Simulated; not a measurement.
Species: adamantane-like cage (HGe)3(ethylGe)O6 (charge 0, multiplicity 1).

Computed with PBE0-D3(BJ)/def2-SVP run with an electronic-structure code. No frequencies were computed at this level.

Input:
```yaml
crystal:
  periodic: [false, false, false]
  atoms:
    - { symbol: Ge, position_ang: [0.560652, 0.147606, 0.18171] }
    - { symbol: Ge, position_ang: [0.37052, -2.175719, -1.720803] }
    - { symbol: Ge, position_ang: [-1.607103, 0.031645, -1.903797] }
    - { symbol: Ge, position_ang: [-1.68685, -1.844264, 0.394432] }
    - { symbol: O, position_ang: [1.390883, -1.0934, -0.801466] }
    - { symbol: O, position_ang: [-0.499162, 1.010601, -0.976553] }
    - { symbol: O, position_ang: [-0.575061, -0.777005, 1.213701] }
    - { symbol: O, position_ang: [-2.586389, -0.85223, -0.743329] }
    - { symbol: O, position_ang: [-0.711244, -2.943374, -0.569491] }
    - { symbol: O, position_ang: [-0.635226, -1.165556, -2.747074] }
    - { symbol: H, position_ang: [1.147535, -3.165792, -2.503175] }
    - { symbol: H, position_ang: [-2.436793, 0.830294, -2.836722] }
    - { symbol: H, position_ang: [-2.580967, -2.570087, 1.327317] }
    - { symbol: C, position_ang: [1.753118, 1.358154, 1.201842] }
    - { symbol: C, position_ang: [0.975922, 2.469558, 1.887695] }
    - { symbol: H, position_ang: [2.477964, 1.760658, 0.495779] }
    - { symbol: H, position_ang: [2.28652, 0.744259, 1.92615] }
    - { symbol: H, position_ang: [1.661903, 3.114298, 2.433466] }
    - { symbol: H, position_ang: [0.439996, 3.066879, 1.153636] }
    - { symbol: H, position_ang: [0.253882, 2.053475, 2.58658] }
basis:
  gaussian: { orbitals: def2-svp }
hamiltonian:
  xc: pbe0
  dispersion: d3bj
relax:
  max_steps: 150
```

Output:

```
Functional definition: PBE0
2949 factors; integrals over basis functions are off by at most 2.2e-4 eV
mean field evaluation 1: about -240460.3445 eV, gradient 1.2e2 eV
mean field evaluation 2: about -240431.6051 eV, gradient 1.7e2 eV
mean field evaluation 4: about -240484.3381 eV, gradient 5.4e0 eV
mean field evaluation 8: about -240484.4590 eV, gradient 1.3e-1 eV
mean field evaluation 16: about -240484.4590 eV, gradient 3.6e-5 eV
mean field -240484.45899847 eV, -8837.6408619730 hartree, gradient 3.6e-5 eV, S^2 0.000000; 0 other end points of the search recorded, 0 dependent functions left out
reference -240484.45904035 eV, -8837.6408635118 hartree; 98, 98 occupied and 182, 182 virtual orbitals, 2949 factors
relax step   1: F+E_penalty+E_count = -240485.13621348 eV  Δ(F+E_penalty+E_count) = +0.000e0 eV  max|allowed force component| = 9.707e-1 eV/Å  Δτ_max = 0.0000 Å  (29 SCF iters, accepted)
these checks for a lower state are left out or cut short: starts, cluster_reference, orbital_swaps, neighbouring_geometries, increment
2949 factors; integrals over basis functions are off by at most 2.3e-4 eV
mean field -240484.64360477 eV, -8837.6476461291 hartree, gradient 2.3e-5 eV, S^2 0.000000; 0 other end points of the search recorded, 0 dependent functions left out
reference -240484.64364677 eV, -8837.6476476727 hartree; 98, 98 occupied and 182, 182 virtual orbitals, 2949 factors
relax step   2: F+E_penalty+E_count = -240485.31853811 eV  Δ(F+E_penalty+E_count) = -1.823e-1 eV  max|allowed force component| = 3.958e-1 eV/Å  Δτ_max = 0.0628 Å  (31 SCF iters, accepted)
these checks for a lower state are left out or cut short: starts, cluster_reference, orbital_swaps, neighbouring_geometries, increment
2949 factors; integrals over basis functions are off by at most 2.4e-4 eV
mean field -240484.66197606 eV, -8837.6483212619 hartree, gradient 2.0e-5 eV, S^2 0.000000; 0 other end points of the search recorded, 0 dependent functions left out
reference -240484.66201801 eV, -8837.6483228035 hartree; 98, 98 occupied and 182, 182 virtual orbitals, 2949 factors
relax step   3: F+E_penalty+E_count = -240485.33662079 eV  Δ(F+E_penalty+E_count) = -1.808e-2 eV  max|allowed force component| = 5.941e-2 eV/Å  Δτ_max = 0.0147 Å  (32 SCF iters, accepted)
these checks for a lower state are left out or cut short: starts, cluster_reference, orbital_swaps, neighbouring_geometries, increment
2949 factors; integrals over basis functions are off by at most 2.4e-4 eV
mean field evaluation 32: about -240484.6107 eV, gradient 5.7e-1 eV
mean field -240484.66271271 eV, -8837.6483483330 hartree, gradient 7.0e-6 eV, S^2 0.000000; 0 other end points of the search recorded, 0 dependent functions left out
reference -240484.66275464 eV, -8837.6483498742 hartree; 98, 98 occupied and 182, 182 virtual orbitals, 2949 factors
relax step   4: F+E_penalty+E_count = -240485.33712885 eV  Δ(F+E_penalty+E_count) = -5.081e-4 eV  max|allowed force component| = 5.736e-3 eV/Å  Δτ_max = 0.0064 Å  (26 SCF iters, accepted)
2949 factors; integrals over basis functions are off by at most 2.4e-4 eV
mean field -240484.66271271 eV, -8837.6483483330 hartree, gradient 7.0e-6 eV, S^2 0.000000; 1 other end points of the search recorded, 0 dependent functions left out
reference -240484.66275464 eV, -8837.6483498742 hartree; 98, 98 occupied and 182, 182 virtual orbitals, 2949 factors
Total energy: -240485.33717078 eV, -8837.6731342101 hartree
Atom 0 at     0.579994     0.160093     0.189912 Å, force    -0.005131     0.000595     0.000369 eV/Å
Atom 1 at     0.398823    -2.189042    -1.727260 Å, force     0.004027     0.001719     0.000367 eV/Å
Atom 2 at    -1.611464     0.065820    -1.916758 Å, force     0.000774     0.003804    -0.000335 eV/Å
Atom 3 at    -1.696338    -1.842249     0.429411 Å, force     0.000472    -0.000808     0.002329 eV/Å
Atom 4 at     1.417405    -1.077964    -0.786246 Å, force    -0.000795    -0.000033     0.000934 eV/Å
Atom 5 at    -0.469593     1.035153    -0.963710 Å, force    -0.000759    -0.002377    -0.003388 eV/Å
Atom 6 at    -0.549419    -0.751672     1.234065 Å, force    -0.000133    -0.001860    -0.001777 eV/Å
Atom 7 at    -2.590787    -0.834358    -0.733754 Å, force    -0.003492    -0.000852    -0.000270 eV/Å
Atom 8 at    -0.705321    -2.946501    -0.554740 Å, force    -0.001277    -0.002521     0.000071 eV/Å
Atom 9 at    -0.625746    -1.157707    -2.754127 Å, force    -0.001217    -0.000702    -0.002684 eV/Å
Atom 10 at     1.199893    -3.202858    -2.523859 Å, force    -0.000370     0.000491     0.001818 eV/Å
Atom 11 at    -2.454746     0.894388    -2.869058 Å, force     0.001904     0.000366     0.000569 eV/Å
Atom 12 at    -2.608415    -2.575588     1.396282 Å, force     0.001292     0.002388     0.000830 eV/Å
Atom 13 at     1.733110     1.333945     1.176100 Å, force     0.004646     0.005736     0.004266 eV/Å
Atom 14 at     0.957662     2.444533     1.875985 Å, force    -0.002891    -0.002556     0.000032 eV/Å
Atom 15 at     2.467061     1.733056     0.458531 Å, force     0.000051     0.000211     0.000252 eV/Å
Atom 16 at     2.288911     0.706451     1.890380 Å, force     0.001986     0.000634    -0.001957 eV/Å
Atom 17 at     1.638130     3.110274     2.428290 Å, force     0.000505    -0.003110    -0.002152 eV/Å
Atom 18 at     0.398163     3.058399     1.154554 Å, force    -0.000215    -0.001111     0.001824 eV/Å
Atom 19 at     0.232777     2.035828     2.595900 Å, force     0.000625    -0.000013    -0.001098 eV/Å
Dipole moment:     0.163963     0.198132     0.162107 e Å
```

Cost: around 7 core-minutes (rough).
